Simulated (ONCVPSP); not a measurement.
## Logarithmic derivatives: U (Z = 92), ONCV

- Element: uranium
- Generator: ONCVPSP 4.0.1
- Type: optimised norm-conserving Vanderbilt (ONCV)
- Functional: PBE
- Relativity: scalar-relativistic
- Frozen core: [Xe] 4f14 5d10
- Valence charge: 14
- Reference configuration: 5f3 6s2 6p6 6d1 7s2
- Partial waves: 6s+7s: rc 2.25 bohr, ncon 4, nbas 8, qcut 4.8 1/bohr, 3 projectors, debl 2 Ha; 6p: rc 2.65 bohr, ncon 4, nbas 7, qcut 4.9 1/bohr, 2 projectors, debl 0.3 Ha; 6d: rc 2.80 bohr, ncon 4, nbas 8, qcut 3.5 1/bohr, 2 projectors, debl 2.2 Ha; 5f: rc 1.80 bohr, ncon 4, nbas 9, qcut 11.3 1/bohr, 1 projector
- Local potential: polynomial inside 1.40 bohr (lpopt 5, dvloc0 0 Ha)
- Core correction: Teter function fitted to the true core (icmod 2), fcfact 0.45

In the p channel the program set the typed energies aside and used -0.854, 0.250 Ha.

The phase is arctan(r·R′/R) of the radial function R(r), unwrapped; energies in Ha, scanned from -3 to 5 Ha. A pole is an energy at which the radial function vanishes at the test radius. The pseudo phase is shifted by a multiple of π to meet the all-electron one at the reference energy, and phase errors are pseudo minus all-electron; the curves can meet again beyond the range given. Levels narrower than the energy grid can be missing from the lists of poles.

| channel | radius (bohr) | reference energy (Ha) | poles, all-electron | poles, pseudo | unbroken range about the reference energy with phases within 0.05 rad | phase error 1 Ha above the reference energy (rad) |
| --- | --- | --- | --- | --- | --- | --- |
| s | 2.29 | -0.16 | -1.47, 3.96 | -1.47, 3.96 | the whole range | +0.000 |
| p | 2.69 | -0.85 | -0.59, 3.19 | -0.59, 1.48, 3.30 | below 1.3 | -0.000 |
| d | 2.84 | -0.09 | 0.59, 4.12 | 0.59, 3.75, 4.85 | below 3.8 | -0.001 |
| f | 1.82 | -0.12 | 0.53 | 0.54 | below 2.0 | +0.006 |

Note: no bound ghost flagged; GHOST(+) flagged for s at 17.8 eV, p at 40.3 eV.

Phases in the d channel:

| E (Ha) | all-electron | pseudo |
| --- | --- | --- |
| -2.98 | 1.395 | 1.395 |
| -2.54 | 1.375 | 1.375 |
| -2.10 | 1.348 | 1.348 |
| -1.66 | 1.306 | 1.306 |
| -1.22 | 1.232 | 1.231 |
| -0.78 | 1.048 | 1.047 |
| -0.34 | 0.105 | 0.104 |
| 0.10 | -1.281 | -1.281 |
| 0.54 | -1.553 | -1.553 |
| 0.98 | -1.696 | -1.697 |
| 1.42 | -1.892 | -1.894 |
| 1.86 | -2.721 | -2.723 |
| 2.30 | -4.236 | -4.237 |
| 2.74 | -4.512 | -4.515 |
| 3.18 | -4.611 | -4.618 |
| 3.62 | -4.666 | -4.688 |
| 4.06 | -4.707 | -4.911 |
| 4.50 | -4.745 | -7.804 |
| 4.94 | -4.786 | -7.863 |

The phases are scanned on a grid, which can step over a narrow ghost, so a range of agreement may be shorter than given.

Timing: the ONCVPSP run behind this needed 4.5 s of wall time on one thread (processor not recorded).
